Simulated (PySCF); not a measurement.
**Static response to an electric field**

C2H11NSSi2.
Structure used (GFN2-xTB), in Å, numbered top down from 1:
```
atom  x, y, z in Å
C1    -3.0188   -0.3507    0.4153
C2    -2.3563    0.9009   -0.1249
S3    -0.7812    1.2747    0.7212
Si4    0.5291   -0.1026   -0.2592
N5     2.0930    0.3486    0.2809
Si6    3.5922   -0.4387   -0.0826
H7    -3.9839   -0.4962   -0.0666
H8    -3.1741   -0.2577    1.4874
H9    -2.4009   -1.2257    0.2286
H10   -2.9847    1.7738    0.0471
H11   -2.1501    0.8158   -1.1911
H12    0.3783    0.0817   -1.7022
H13    0.1978   -1.4783    0.1144
H14    2.1244    1.0784    0.9735
H15    3.5846   -0.7039   -1.5193
H16    4.6399    0.4961    0.3180
H17    3.7036   -1.7042    0.6486
```

Level: B3LYP/def2-SVPD (PySCF), static field, nuclei fixed, core orbitals frozen in the response. The polarisability tensor in these axes (au):

```
x   135.70  -5.44  -1.31
y    -5.44  96.46   3.29
z    -1.31   3.29  91.50
```

Problem. What are the eigenvalues, a third of the trace, and Δα (Δα² = ½Σ(αi − αj)² over the three pairs)?

Solution. Principal values 89.83, 97.33 and 136.50 au; mean 107.89 au = 15.99 Å³ = 17.79 × 10⁻⁴⁰ C²·m²/J; Δα = 43.41 au (40 % of the mean).

Problem. What is the dipole moment, and where does it point?

Solution. (-0.58, -0.39, -0.43) D, 0.82 D in size, pointing from the negative to the positive side. Measured along this direction, the outermost atoms are H16 at the negative end and H7 at the positive end.

Problem. Find the Langevin capture rate constant for H3+ (3.023 u) meeting this molecule (137.015 u), k = 2.342 × 10⁻⁹ cm³/s × √(α in Å³ / reduced mass in u).

Solution. The reduced mass is 2.96 u, so k = 5.44 × 10⁻⁹ cm³/s. The formula leaves out the permanent dipole, which adds to the capture rate.

Problem. What are the principal values of the traceless quadrupole moment, Θ = ½Σq(3rr − r²1), about the centre of nuclear charge?

Solution. -5.93, -3.54, 9.47 D·Å. The values depend on the origin, since the dipole doesn't vanish. The electronic extent ⟨r²⟩ about the same centre is 1798 bohr², a root-mean-square distance of 2.61 Å for the 74 electrons.

Problem. What depolarisation ratio follows for Rayleigh scattering of linearly polarised light, taking the static tensor?

Solution. ρ = 3Δα²/(45ᾱ² + 4Δα²) = 5654.4/(523786 + 7539.1) = 0.0106.

Problem. Sum over states: ᾱ = Σ f/ω², ω in Eh. What share falls to these 8 lowest TDDFT singlets (eV, f)? 4.94, 0.0013; 5.61, 0.0011; 5.92, 0.0203; 6.17, 0.0179; 6.38, 0.0051; 6.47, 0.0001; 6.50, 0.0067; 6.72, 0.0039.

Solution. They add up to 1.12 au, 1.0 % of the 107.89 au; the largest single term is 0.43 au, from the state at 5.92 eV. Terms in order: 0.04, 0.03, 0.43, 0.35, 0.09, 0.00, 0.12, 0.06 au. Higher excitations give the rest. The strengths listed sum to 0.056.

One conformer (not necessarily the lowest) at the GFN2-xTB geometry, without solvent, vibrations or thermal averaging.

Run time: the TDDFT B3LYP/def2-SVPD run behind this (17 atoms in its input) needed 53 s of wall time on one thread of Arm Neoverse V1, with a peak memory of 0.88 GiB. The host was shared with other jobs, which can slow a run.
